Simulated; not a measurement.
Exchange energies: the exact (Fock) value of the Kohn-Sham orbitals and density-functional approximations, in hartree. Species: Mn+ [Ar] 3d5 4s1; Ca2+ [Ar]; Rn [Rn]; Pb4+ [Xe] 4f14 5d10; Bi4+ [Xe] 4f14 5d10 6s1. Calculated with a radial shooting solver on a logarithmic mesh with Libxc functionals: non-relativistic Kohn-Sham, exchange-only LDA, spin-polarised, spherical densities, point nucleus. Every spin shell is full or empty, so the densities are truly spherical. Functionals are evaluated on that one density, not self-consistently.

functional       Mn+      Ca2+        Rn      Pb4+      Bi4+
exact       -50.6717  -34.8521  -387.178  -358.006  -364.938
LDA          -47.424   -32.268   -372.80   -344.45   -351.20
PBEsol       -49.274   -33.701   -380.29   -351.55   -358.40
RPBE         -50.727   -34.826   -386.15   -357.12   -364.05
AM05         -47.762   -32.565   -373.50   -345.16   -351.92
B86b         -50.816   -34.868   -387.02   -357.91   -364.85
G96          -50.890   -34.893   -388.86   -359.60   -366.57
SCAN         -50.885   -34.957   -387.25   -358.13   -365.07
TASK         -49.336   -33.845   -380.25   -351.58   -358.41
MVS          -50.693   -34.791   -387.32   -358.26   -365.17

Run times: 5 timed runs behind this needed 0.1 to 0.26 s of wall time each (median 0.24 s), on one thread (processor not recorded).
